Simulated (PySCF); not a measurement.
C4H2BrF, SMILES C(/Br)=C(\F)C#C. Heavy atoms are numbered as in [CH:1]#[C:2]/[C:3]([F:4])=[CH:5]\[Br:6]. Hydrogens are named by the atom that carries them.

Geometry optimised at B3LYP-D3(BJ)/def2-SVP. The structure was generated by enumeration; whether it is a known compound was not checked.

All values below come from PBE/def2-TZVP (PySCF).

ESP charges are fitted to the potential on shells at 1.4 to 2.0 van der Waals radii. Atomic charges (e), one atom of each kind:

```
atom     meta-Löwdin  Mulliken  ESP fit    IAO
-------  -----------  --------  -------  -----
C1 (CH)        -0.15     -0.11    -0.37  -0.18
C2             -0.05      0.01    -0.03  -0.04
C3              0.26      0.09     0.43   0.26
F4             -0.23     -0.14    -0.18  -0.24
C5 (CH)        -0.20     -0.17    -0.45  -0.27
Br6             0.03     -0.01     0.03   0.08
H on C1         0.18      0.18     0.31   0.21
H on C5         0.16      0.15     0.25   0.19
```

Task: Give the Mayer and Wiberg (Löwdin basis) orders of the bonds. (An estimate is asked for; the answer gives what the named calculation found.)

Result: 
```
bond    Mayer  Wiberg
------  -----  ------
C1–C2    2.63    2.86
C2–C3    1.22    1.32
C3–F4    1.12    1.70
C3–C5    1.79    1.90
C5–Br6   1.13    1.68
```
